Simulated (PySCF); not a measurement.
Cl$_{4}$OW, charge -1, doublet, at a GFN2-xTB geometry (such geometries of metal compounds can be far from the true shape) (the multiplicity is a formal guess) (core potentials on W).

PySCF was given this input:
```python
from pyscf import gto, scf, dft

mol = gto.Mole()
mol.atom = '''
    W     0.215629   -0.066273   -0.117964
    O     1.640829   -0.504306   -0.897651
    Cl    0.445707   -0.516322    2.168240
    Cl   -1.280555    0.772912   -1.711518
    Cl   -1.237816   -1.898658   -0.080165
    Cl    0.361891    2.167873    0.559359
'''
mol.basis = 'def2-sv(p)'
mol.ecp = {'W': 'def2-sv(p)'}
mol.charge = -1
mol.spin = 1
mol.verbose = 4
mol.build()

mf = dft.UKS(mol)
mf.xc = 'pbe'
mf.kernel()
```

**Question.** What is the computed Mulliken (on the basis functions themselves) charges in atom order (PBE/def2-SV(P) (PySCF))?

**Answer.** W1 0.77, O2 -0.41, Cl3 -0.34, Cl4 -0.34, Cl5 -0.34, Cl6 -0.34

**Question.** What HOMO energy does PBE/def2-SV(P) give?

**Answer.** -0.24 eV

**Question.** Estimate the <S^2> that PBE/def2-SV(P) returns for this input.

**Answer.** 0.754

**Question.** Estimate the number of basis functions that PBE/def2-SV(P) returns for this input.

**Answer.** 111

**Question.** What nuclear repulsion energy does PBE/def2-SV(P) give?

**Answer.** 602.3234 Eh

**Question.** What is the computed total energy (PBE/def2-SV(P))?

**Answer.** -1982.0342 Eh

These values belong to the state on which the SCF converged, which isn't shown to be the lowest.
